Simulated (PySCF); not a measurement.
The aim was a calculation of BFO, triplet, at a GFN2-xTB geometry (a higher spin typed on purpose: for a closed-shell molecule this is an excited state) with CCSD/6-31G* (PySCF).

PySCF was given this input:
```python
from pyscf import gto, scf, cc

mol = gto.Mole()
mol.atom = '''
    F    -0.99621526    0.24724638    0.11745443
    B     0.04267924   -0.54682470   -0.35213529
    O     1.09406763    0.06361327    0.08794831
'''
mol.basis = '6-31g*'
mol.spin = 4
mol.verbose = 4
mol.build()

mf = scf.UHF(mol)
mf.kernel()

mycc = cc.CCSD(mf)
mycc.kernel()
print('E(CCSD) = %.10f' % mycc.e_tot)
mf.analyze()
```

The log (banner, timings and long lists left out):

```
PySCF version 2.14.0

[INPUT] verbose = 4
[INPUT] num. atoms = 3
[INPUT] num. electrons = 22
[INPUT] charge = 0
[INPUT] spin (= nelec alpha-beta = 2S) = 4
[INPUT] symmetry False subgroup None
[INPUT] Mole.unit = angstrom
[INPUT] Symbol           X                Y                Z      unit          X                Y                Z       unit  Magmom
[...]
nuclear repulsion = 51.6662941874312
number of shells = 18
number of NR pGTOs = 81
number of NR cGTOs = 42
basis = 6-31g*
ecp = {}

******** <class 'pyscf.scf.uhf.UHF'> ********
method = UHF
initial guess = minao
damping factor = 0
level_shift factor = 0
DIIS = <class 'pyscf.scf.diis.CDIIS'>
diis_start_cycle = 1
diis_space = 8
diis_damp = 0
SCF conv_tol = 1e-09
SCF conv_tol_grad = None
SCF max_cycles = 50
direct_scf = True
direct_scf_tol = 1e-13
number electrons alpha = 13  beta = 9
Set gradient conv threshold to 3.16228e-05
init E= -199.014401441872

cycle= 1 E= -198.557062106964  delta_E= 0.457  |g|= 0.472  |ddm|= 1.75
cycle= 2 E= -198.656535978389  delta_E= -0.0995  |g|= 0.263  |ddm|= 0.529
cycle= 3 E= -198.688633858344  delta_E= -0.0321  |g|= 0.0976  |ddm|= 0.193
cycle= 4 E= -198.69500351454  delta_E= -0.00637  |g|= 0.0303  |ddm|= 0.105
cycle= 5 E= -198.696515892038  delta_E= -0.00151  |g|= 0.0175  |ddm|= 0.0554
cycle= 6 E= -198.697236332024  delta_E= -0.00072  |g|= 0.0108  |ddm|= 0.0378
cycle= 7 E= -198.697673977605  delta_E= -0.000438  |g|= 0.00575  |ddm|= 0.0364
cycle= 8 E= -198.697826045056  delta_E= -0.000152  |g|= 0.0033  |ddm|= 0.0219
cycle= 9 E= -198.697881665057  delta_E= -5.56e-05  |g|= 0.00206  |ddm|= 0.0119
cycle= 10 E= -198.697908971024  delta_E= -2.73e-05  |g|= 0.000971  |ddm|= 0.0111
cycle= 11 E= -198.697913737094  delta_E= -4.77e-06  |g|= 0.000304  |ddm|= 0.0051
cycle= 12 E= -198.697914003047  delta_E= -2.66e-07  |g|= 0.00018  |ddm|= 0.00127
cycle= 13 E= -198.697914058839  delta_E= -5.58e-08  |g|= 4.57e-05  |ddm|= 0.000448
cycle= 14 E= -198.697914062504  delta_E= -3.67e-09  |g|= 1.41e-05  |ddm|= 0.000102
cycle= 15 E= -198.697914062889  delta_E= -3.85e-10  |g|= 4.06e-06  |ddm|= 3.55e-05
Extra cycle  E= -198.69791406291  delta_E= -2.05e-11  |g|= 2.21e-06  |ddm|= 5.52e-06
converged SCF energy = -198.69791406291  <S^2> = 6.0107299  2S+1 = 5.0042901

******** <class 'pyscf.cc.uccsd.UCCSD'> ********
CC2 = 0
CCSD nocc = (np.int64(13), np.int64(9)), nmo = (42, 42)
max_cycle = 50
direct = 0
conv_tol = 1e-07
conv_tol_normt = 1e-06
diis_space = 6
diis_start_cycle = 0
[...]
E(UCCSD) = -199.0459793936901  E_corr = -0.3480653307803784
E(CCSD) = -199.0459793937
Total Energy =                        -198.697914062909717
[...]
Two-electron Coulomb Energy =          148.949907125250490
DFT Exchange-Correlation Energy =      -22.340412452779603
**** MO energy ****
                             alpha | beta                alpha | beta
[...]
To work with the spin densities directly, `use mulliken_meta_spin()` only printing them here.

 ** Mulliken spin pop alpha/beta on meta-lowdin orthogonal AOs **
 ** Mulliken Spin Density (per AO)  **
spin_pop of  0 F 1s       -0.00000
spin_pop of  0 F 2s        0.00724
spin_pop of  0 F 3s        0.00000
spin_pop of  0 F 2px       0.07503
spin_pop of  0 F 2py       0.03381
spin_pop of  0 F 2pz       0.05581
spin_pop of  0 F 3px      -0.00029
spin_pop of  0 F 3py       0.00096
spin_pop of  0 F 3pz       0.00152
spin_pop of  0 F 3dxy      0.00014
spin_pop of  0 F 3dyz     -0.00001
spin_pop of  0 F 3dz^2    -0.00005
spin_pop of  0 F 3dxz     -0.00009
spin_pop of  0 F 3dx2-y2   -0.00023
spin_pop of  1 B 1s        0.00006
spin_pop of  1 B 2s        0.55085
spin_pop of  1 B 3s        0.00568
spin_pop of  1 B 2px      -0.01330
spin_pop of  1 B 2py       0.53762
spin_pop of  1 B 2pz       0.76426
spin_pop of  1 B 3px      -0.00072
spin_pop of  1 B 3py       0.00190
spin_pop of  1 B 3pz       0.00358
spin_pop of  1 B 3dxy     -0.00007
spin_pop of  1 B 3dyz     -0.00027
spin_pop of  1 B 3dz^2     0.00027
spin_pop of  1 B 3dxz      0.00043
spin_pop of  1 B 3dx2-y2   -0.00027
spin_pop of  2 O 1s       -0.00001
spin_pop of  2 O 2s        0.04030
spin_pop of  2 O 3s        0.00022
spin_pop of  2 O 2px       0.44856
spin_pop of  2 O 2py       0.65026
spin_pop of  2 O 2pz       0.82296
spin_pop of  2 O 3px       0.00278
spin_pop of  2 O 3py       0.00438
spin_pop of  2 O 3pz       0.00517
spin_pop of  2 O 3dxy     -0.00029
spin_pop of  2 O 3dyz     -0.00001
spin_pop of  2 O 3dz^2     0.00054
spin_pop of  2 O 3dxz      0.00030
spin_pop of  2 O 3dx2-y2    0.00097
 ** Mulliken Spin Density (per atom)  **
spin density of  0 F =      0.17386
spin density of  1 B =      1.85001
spin density of  2 O =      1.97614
 ** Mulliken pop alpha/beta on meta-lowdin orthogonal AOs **
 ** Mulliken pop       alpha | beta **
In total            13.00000 | 9.00000
 ** Mulliken atomic charges   ( Nelec_alpha | Nelec_beta ) **
charge of  0F =     -0.35133  (     4.76259      4.58873 )
charge of  1B =     -0.06182  (     3.45592      1.60591 )
charge of  2O =      0.41315  (     4.78149      2.80536 )
Dipole moment(X, Y, Z, Debye):  3.36744,  0.61903,  0.54466
```

Q: Diagnose this run.

A: The spin was typed as 4, another state of the same parity. The run ends without an error, but with the wrong result: -199.04598 Eh against -199.33473 Eh for the correct input (181.2 kcal/mol). Signs: electrons (alpha, beta) 13, 9 in place of 12, 10; <S^2> 6.01 in place of 2.01. Mend: spin=2.
```diff
 mol.basis = '6-31g*'
-mol.spin = 4
+mol.spin = 2
 mol.build()
```
